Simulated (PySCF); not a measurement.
Bonds: W1-C2, W1-C3, W1-C4, W1-C5, W1-C6, W1-C12, W1-C18, W1-C20, W1-C22, C2-C3, C2-C6, C3-C4, C4-C5, C5-C6, C12-C13, C12-O14, C18-O19, C20-O21, C22-O23. C2 carries H7; C3 carries H8; C4 carries H9; C5 carries H10; C6 carries H11; C13 carries H15, H16, H17.

Geometry: PBE0-D3(BJ)/def2-SVP; GIAO absolute shieldings from PySCF, gas phase, scalar relativity only through the core potential, averaged over equivalent atoms.

At PBE0/pcSseg-1 (def2-TZVP on W) (318 basis functions):
| atoms | σ (ppm) |
| --- | --- |
| C12 | -77.4 |
| C20 | -72.1 |
| C18/C22 | -59.0 |
| C2/C3/C4/C5/C6 | 82.7 |
| C13 | 136.1 |
| H7/H8/H9/H10/H11 | 25.89 |
| H15/H16/H17 | 28.59 |
| O14 | -508.3 |
| O21 | -172.1 |
| O19/O23 | -128.5 |

**Question.** Estimate the result of repeating the calculation with KT2/pcSseg-1 (def2-TZVP on W).

**Answer.** 
```json
{"atoms": "C12", "σ at KT2/pcSseg-1 (def2-TZVP on W)": "-58.1", "change": "+19.3"}
{"atoms": "C20", "σ at KT2/pcSseg-1 (def2-TZVP on W)": "-47.7", "change": "+24.4"}
{"atoms": "C18/C22", "σ at KT2/pcSseg-1 (def2-TZVP on W)": "-36.1", "change": "+22.9"}
{"atoms": "C2/C3/C4/C5/C6", "σ at KT2/pcSseg-1 (def2-TZVP on W)": "88.8", "change": "+6.1"}
{"atoms": "C13", "σ at KT2/pcSseg-1 (def2-TZVP on W)": "135.5", "change": "-0.6"}
{"atoms": "H7/H8/H9/H10/H11", "σ at KT2/pcSseg-1 (def2-TZVP on W)": "25.90", "change": "+0.01"}
{"atoms": "H15/H16/H17", "σ at KT2/pcSseg-1 (def2-TZVP on W)": "28.51", "change": "-0.08"}
{"atoms": "O14", "σ at KT2/pcSseg-1 (def2-TZVP on W)": "-438.3", "change": "+70.0"}
{"atoms": "O21", "σ at KT2/pcSseg-1 (def2-TZVP on W)": "-146.8", "change": "+25.3"}
{"atoms": "O19/O23", "σ at KT2/pcSseg-1 (def2-TZVP on W)": "-107.0", "change": "+21.5"}
```

The largest change is at O14 (oxygen bonded to C). Cost: 318 basis functions. The order of the carbon signals is the same at both levels.

W is described by an effective core potential, so it has no shielding of its own here; spin–orbit effects on the atoms bonded to it, which can be large, are absent, and the values of these neighbours are rough.

Wall times with 23 atoms in the input: PBE0/pcSseg-1 W:def2-TZVP NMR shielding, 74 s; KT2/pcSseg-1 W:def2-TZVP NMR shielding, 76 s. They ran on 2 threads of AMD EPYC 9R45. Each time covers all that its run computed. The hosts were shared with other jobs, which can slow a run.
